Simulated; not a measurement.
Results of a calculation; reference values are marked as such.
Question: The mean radii <r> (bohr) of the occupied orbitals of an atom or ion are listed with their occupations. Level of theory: Dirac Kohn-Sham, LB94 model potential, spin-unpolarised, spherical densities, finite nucleus; Fermi nuclear charge, rms radius of each element as measured or else 0.836 A^(1/3) + 0.57 fm (a radial shooting solver on a logarithmic mesh with Libxc functionals).

| orbital | occ. | <r> |
|---|---|---|
| 1s1/2 | 2 | 0.01321 |
| 2s1/2 | 2 | 0.05459 |
| 2p1/2 | 2 | 0.04400 |
| 2p3/2 | 4 | 0.05452 |
| 3s1/2 | 2 | 0.1419 |
| 3p1/2 | 2 | 0.1330 |
| 3p3/2 | 4 | 0.1515 |
| 3d3/2 | 4 | 0.1304 |
| 3d5/2 | 6 | 0.1359 |
| 4s1/2 | 2 | 0.3014 |
| 4p1/2 | 2 | 0.2979 |
| 4p3/2 | 4 | 0.3310 |
| 4d3/2 | 4 | 0.3224 |
| 4d5/2 | 6 | 0.3316 |
| 4f5/2 | 6 | 0.3076 |
| 4f7/2 | 3 | 0.3117 |

Name the element and its charge. Open shells, if any, fill j = l - 1/2 first.

Answer: Z = 94, plutonium, charge +39: Pu39+ in [Kr] 4d10 4f9. The 1s radius gives Z: for a bare nucleus <r> = (2 gamma + 1)/(2Z) with gamma = sqrt(1 - (Z/c)^2), 0.01306 bohr for Z = 94, and screening makes it slightly larger (0.01321 here). The occupations add up to 55, and the charge is Z minus that.

The calculation behind this took 0.12 s of wall time on one thread (processor not recorded).
